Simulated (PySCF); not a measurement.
formamide (CH3NO), singlet, geometry from GFN2-xTB.

Input for PySCF:
```python
from pyscf import gto, scf, mp

mol = gto.M(
    atom='''
N    -1.05641616    0.21385327    0.11334147
C     0.27617595    0.30708658   -0.05688787
O     1.03166666   -0.62674585   -0.07930566
H    -1.46659335   -0.69896438    0.23212765
H    -1.65672911    1.01799139    0.12649041
H     0.60784657    1.35544742   -0.17623582
''',
    basis='3-21g',
    verbose=4,
)

mf = scf.RHF(mol)
mf.kernel()

pt = mp.MP2(mf, frozen=3)
pt.kernel()
print('E(MP2) = %.10f' % pt.e_tot)
```

Problem. Predict the SCF-reference dipole moment from MP2/3-21G run with PySCF.

Solution. 4.06 D

Problem. What is the computed number of basis functions (MP2/3-21G)?

Solution. 33

Problem. Predict the MP2 correlation energy from MP2/3-21G.

Solution. -0.3156 Eh

Problem. Predict the SCF-reference Mulliken (on the basis functions themselves) charges in atom order from MP2/3-21G.

Solution. N1 -0.92, C2 0.63, O3 -0.61, H4 0.36, H5 0.35, H6 0.18
